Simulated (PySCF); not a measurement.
## Np³⁺ (neptunium, charge +3) across methods

[Rn] 5f4, one real determinant. All numbers are calculated (PySCF 2.14, the spin-free X2C one-electron Hamiltonian (Gaussian nucleus), in cc-pVDZ-X2C (9s8p6d4f1g, 100 functions)).

```tsv
method	E (hartree)	mean ε 6p α (eV)	mean ε 6p β (eV)	mean ε 5f α (eV)	Σ⟨r²⟩ (bohr²)	⟨S²⟩
LDA	-28753.92	-47.733	-46.105	-28.146	51.58	6.001
PBE0	-28769.91	-49.371	-47.438	-30.029	51.47	6.001
PBE	-28770.59	-47.504	-45.764	-28.126	51.59	6.001
r2SCAN	-28769.89	-48.060	-46.280	-28.482	51.51	6.002
UHF	-28762.17248	-53.852	-51.035	-34.800	51.50	6.004
```

⟨L²⟩ = 34.00 against 42 for a pure I term, so this real determinant mixes terms. Spin-orbit coupling, absent here, splits the open shell strongly.
